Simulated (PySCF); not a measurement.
NMR problem set

Computational details: GFN2-xTB structure, shieldings: GIAO PBE0/pcSseg-1, in PySCF 2.14 (a single conformation, non-relativistic Hamiltonian, fast rotation and ring inversion assumed for equivalent nuclei, in vacuum).

Shifts are taken against calculated references (same method and geometry level): TMS for ¹H (31.72 ppm), ¹³C (186.93 ppm). Splittings of carbon signals by F and P are missing where no couplings were computed. Where no couplings were computed, multiplicities follow the n + 1 count of equivalent neighbours, and m marks all less simple cases (inequivalent or close neighbours, rings, F or P nearby). Shifts are as computed. Against solution values, carbons near 30 ppm lie about +3 ppm off and those near 130 ppm about +5 ppm. Of 1211 compounds with measured shifts, 218 miss one by over three times the rms of a fit or turn the order of signals round; such compounds aren't used in these exercises.

**Question.** C5H4F2O3. ¹H NMR (500 MHz, computed): δ 6.84 (m, 1H), 5.89 (s, 1H), 5.76 (m, 1H), 5.69 (m, 1H). ¹³C{¹H} NMR (computed): δ 154.3 (C), 135.9 (CH), 133.2 (CH), 120.2 (CH), 120.0 (CH). What is it?

**Answer.** `O1C=C(OC(F)F)OC=C1`. Rings plus π bonds: 3 (1 ring in the answer). 5 carbon signals for 5 carbons: no two carbons are equivalent. Carbon types of the structure: 1 × C, 4 × CH, which accounts for all hydrogens. δC 154.3, 135.9, 133.2, 120.0: alkene carbon bearing oxygen. δC 120.2: sp3 CH bonded to 2 F and O; 3 electronegative neighbours deshield it. δH 6.84: hydrogen on an sp3 CH bonded to 2 F and O; its carbon carries F and O, hence the downfield position. δH 5.89, 5.76, 5.69: hydrogen on an alkene carbon bearing oxygen; a vinylic proton, deshielded by the sp2 carbon and the C=C anisotropy.

This is the structure that produced the data.

**Question.** C5H10Si2. ¹H NMR (500 MHz, computed): δ 6.58 (d, 1H), 6.41 (m, 1H), 6.19 (br s, 1H), 5.68 (br s, 1H), 4.74 (m, 1H), 3.44 (d, 3H), 2.12 (m, 1H), 1.88 (m, 1H). ¹³C{¹H} NMR (computed): δ 157.1 (C), 147.4 (CH), 146.6 (CH), 130.4 (CH2), 20.4 (CH2). What is it?

**Answer.** `C=C1C=CC[Si@H]1[SiH3]`. Rings plus π bonds: 3 (1 ring in the answer). 5 carbon signals for 5 carbons: no two carbons are equivalent. Carbon types of the structure: 1 × C, 2 × CH, 2 × CH2, leaving 4 H on heteroatoms. δC 157.1: fully substituted alkene carbon; an sp2 carbon of a C=C bond. δC 147.4, 146.6: alkene CH; an sp2 carbon of a C=C bond. δC 130.4: terminal =CH2 carbon; the olefinic region. δH 6.19, 5.68: hydrogen on a terminal =CH2 carbon; olefinic region.

This is the structure that produced the data.

Time and hardware: two timed runs behind this (PBE0/pcSseg-1 NMR shielding; inputs of 14 to 17 atoms) needed 26 s of wall time each, on one thread of Arm Neoverse V2 or Intel Xeon 6975P-C. The hosts were shared with other jobs, which can slow a run.
